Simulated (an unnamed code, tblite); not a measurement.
Complexes of Ag with 10 d electrons: vertical triplet (eV) at several levels, gas phase, relaxed structures; the unnamed code, xTB through tblite. Core potentials for Ag in the def2 sets, no spin–orbit coupling. xTB has no spin-polarisation term. Names give formal oxidation states. The structures are stationary points that may keep the symmetry of their start. Remarks come from the PBE and PBE0 runs and from stability tests at other levels; not every state was tested. HOMO above LUMO (over both spins in singlets and doublets, within one spin in higher multiplets; at PBE or PBE0), or a gap under 0.15 eV within one spin, warns that the state may not be the lowest or that an electron is smeared out.

| species | state | geometry | GFN1-xTB | GFN2-xTB | r2SCAN-D4/def2-TZVP | PBE0-D4/def2-TZVP | remarks |
| --- | --- | --- | --- | --- | --- | --- | --- |
| Ag(CO)(SMe) (C2H3AgOS) | singlet | PBE0-D4/def2-SVP | 2.46 | 2.56 | 2.89 | 2.95 | – |
| Ag(CO)H (CHAgO) | singlet | PBE0-D4/def2-TZVP | 2.38 | 3.29 | 3.58 | 3.58 | – |
| Ag(PH3)Cl (AgPH3Cl) | singlet | PBE0-D4/def2-TZVP | 4.62 | 4.51 | 5.13 | 5.33 | gap within one spin near zero at PBE or PBE0 (triplet) |
| Ag(CO)(SiH3) (CH3AgOSi) | singlet | PBE0-D4/def2-SVP | 1.97 | 2.43 | 3.13 | 3.21 | – |
| Ag(CO)(CN) (AgC2NO) | singlet | PBE0-D4/def2-SVP | 2.21 | 2.87 | 4.23 | 4.48 | – |
| Ag(NCMe)Cl (C2H3AgClN) | singlet | PBE0-D4/def2-SVP | 4.11 | 4.58 | 4.97 | 5.12 | gap within one spin near zero at PBE or PBE0 (triplet) |
| [Ag(NH3)2]+ (AgN2H6⁺) | singlet | PBE-D4/def2-TZVP | 5.12 | 6.42 | 5.12 | 5.25 | – |
| Ag(CO)(SH) (CHAgOS) | singlet | B3LYP-D4/def2-TZVP | 2.64 | 2.98 | 3.48 | 3.53 | – |
| Ag(CO)Br (AgCBrO) | singlet | PBE0-D4/def2-SVP | 2.88 | 3.41 | 4.38 | 4.48 | gap within one spin near zero at PBE or PBE0 (triplet) |

(1) Estimate the column for PBE-D4/def2-TZVP.

(1) Ag(CO)(SMe) (C2H3AgOS) 2.90; Ag(CO)H (CHAgO) 3.62; Ag(PH3)Cl (AgPH3Cl) 5.01; Ag(CO)(SiH3) (CH3AgOSi) 3.19; Ag(CO)(CN) (AgC2NO) 4.17; Ag(NCMe)Cl (C2H3AgClN) 4.81; [Ag(NH3)2]+ (AgN2H6⁺) 5.02; Ag(CO)(SH) (CHAgOS) 3.50; Ag(CO)Br (AgCBrO) 4.29.

Run times (wall time) on various AMD EPYC and Arm Neoverse processors: PBE-D4/def2-TZVP single point in the unnamed code (28 runs, 4 to 9 atoms), 0.55 to 26 s each on 2 to 4 threads; PBE0-D4/def2-TZVP relaxation in the unnamed code (2 runs, 4 to 6 atoms), 3.7 to 9.5 s each on 4 threads; B3LYP-D4/def2-TZVP relaxation in the unnamed code (5 atoms), 12 s on 4 threads. Each time covers all that its run computed. The hosts were shared, and the unnamed code was a development build.
